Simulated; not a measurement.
The numbers below are computed, except where a source is named.
As I, configuration [Ar] 3d10 4s1.5 4p3.5 (fractional occupations, a model configuration).

Code: a radial shooting solver on a logarithmic mesh with Libxc functionals. Model: scalar-relativistic Kohn-Sham, SCAN, spin-polarised, spherical densities, finite nucleus; open shells are filled with parallel spins first; meta-GGA in the generalised Kohn-Sham scheme; Fermi nuclear charge, rms radius 4.0968 fm.

Energy parts (hartree):
| part | energy |
|---|---|
| total | -2261.27343 |
| kinetic | 2304.86302 |
| electron-nucleus | -5449.88858 |
| Hartree | 967.98006 |
| exchange-correlation | -84.22793 |

Orbitals (lengths in bohr, moments of r in powers of bohr):
1s up: occ. 1; eigenvalue (hartree) -431.8916; <1/r> 33.46; <r^2> 0.002788
1s down: occ. 1; eigenvalue (hartree) -431.8848; <1/r> 33.46; <r^2> 0.002788
2s up: occ. 1; eigenvalue (hartree) -55.15325; <1/r> 7.385; <r^2> 0.04838
2s down: occ. 1; eigenvalue (hartree) -55.15203; <1/r> 7.385; <r^2> 0.04838
2p up: occ. 3; eigenvalue (hartree) -48.27890; <1/r> 7.221; <r^2> 0.03846
2p down: occ. 3; eigenvalue (hartree) -48.27420; <1/r> 7.220; <r^2> 0.03847
3s up: occ. 1; eigenvalue (hartree) -7.22193; <1/r> 2.389; <r^2> 0.4106
3s down: occ. 1; eigenvalue (hartree) -7.21638; <1/r> 2.387; <r^2> 0.4103
3p up: occ. 3; eigenvalue (hartree) -5.06699; <1/r> 2.232; <r^2> 0.4467
3p down: occ. 3; eigenvalue (hartree) -5.05959; <1/r> 2.233; <r^2> 0.4452
3d up: occ. 5; eigenvalue (hartree) -1.54830; <1/r> 1.904; <r^2> 0.5868
3d down: occ. 5; eigenvalue (hartree) -1.53367; <1/r> 1.914; <r^2> 0.5710
4s up: occ. 1; eigenvalue (hartree) -0.61474; <1/r> 0.6774; <r^2> 4.304
4s down: occ. 0.5; eigenvalue (hartree) -0.48298; <1/r> 0.6738; <r^2> 4.453
4p up: occ. 3; eigenvalue (hartree) -0.24738; <1/r> 0.5351; <r^2> 6.922
4p down: occ. 0.5; eigenvalue (hartree) -0.13866; <1/r> 0.4989; <r^2> 8.491

The highest occupied level is 4p down at -3.773 eV. Spin moment in Bohr magnetons: 3.

The run behind this took 0.42 s of wall time on one thread (processor not recorded).
